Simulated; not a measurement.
Hf II, 71 electrons, occupied as [Xe] 4f14 5d1 6s1 6p1 (not the ground configuration). Calculated with a radial shooting solver on a logarithmic mesh with Libxc functionals: scalar-relativistic Kohn-Sham, OLYP, spin-polarised, spherical densities, point nucleus; open shells are filled with parallel spins first (spin-orbit coupling, left out, can overturn this in heavy ions).

Normalised radial functions P(r) = r R(r), r in bohr:

```
   r/bohr * 5d up, o 6p up (the largest magnitude, 0.727, reaches the edge; | marks zero, & curves that meet)
 0.001757                             &
 0.002062                             &
   0.0024                             &
 0.002816                             &
 0.003279                             &
 0.003848                             &
 0.004479                             &
 0.005215                             &
  0.00612                             &
 0.007124                             &
  0.00836                             *o
 0.009733                             *o
  0.01133                             *o
   0.0133                             *o
  0.01548                             *o
  0.01816                             * o
  0.02115                             * o
  0.02462                             |*o
  0.02889                             |* o
  0.03363                             |* o
  0.03947                             | *o
  0.04595                             |  &
  0.05392                             | o*
  0.06277                             | o *
  0.07307                             |o   *
  0.08575                             o     *
  0.09983                           o |      *
   0.1172                          o  |       *
   0.1364                         o   |      *
   0.1588                         o   |     *
   0.1863                          o  |   *
   0.2169                            o*
   0.2545                         *   |o
   0.2963                      *      |   o
   0.3477                   *         |     o
   0.4048                  *          |     o
   0.4713                   *         |    o
   0.5531                      *      |o
   0.6439                          o *|
   0.7556                      o      |     *
   0.8796                    o        |           *
    1.024                   o         |                 *
    1.202                    o        |                      *
    1.399                        o    |                         *
    1.642                             |o                         *
    1.911                             |      o                  *
    2.225                             |            o          *
    2.611                             |                 o *
     3.04                             |               *     o
    3.567                             |           *         o
    4.153                             |       *           o
    4.873                             |    *         o
    5.673                             |  *       o
    6.604                             |*     o
     7.75                             |*  o
    9.023                             * o
    10.59                             *o
    12.33                             &
```

5d up: eigenvalue -12.152 eV, 2 radial nodes at r = 0.219, 0.665 bohr, <r> = 2.13 bohr, 90 % of the charge inside 3.36 bohr. 6p up: eigenvalue -7.918 eV, 4 radial nodes at r = 0.0817, 0.237, 0.584, 1.62 bohr, <r> = 3.84 bohr, 90 % of the charge inside 5.59 bohr.

Run time: the calculation behind this took 0.53 s (wall time) on one thread (processor not recorded).
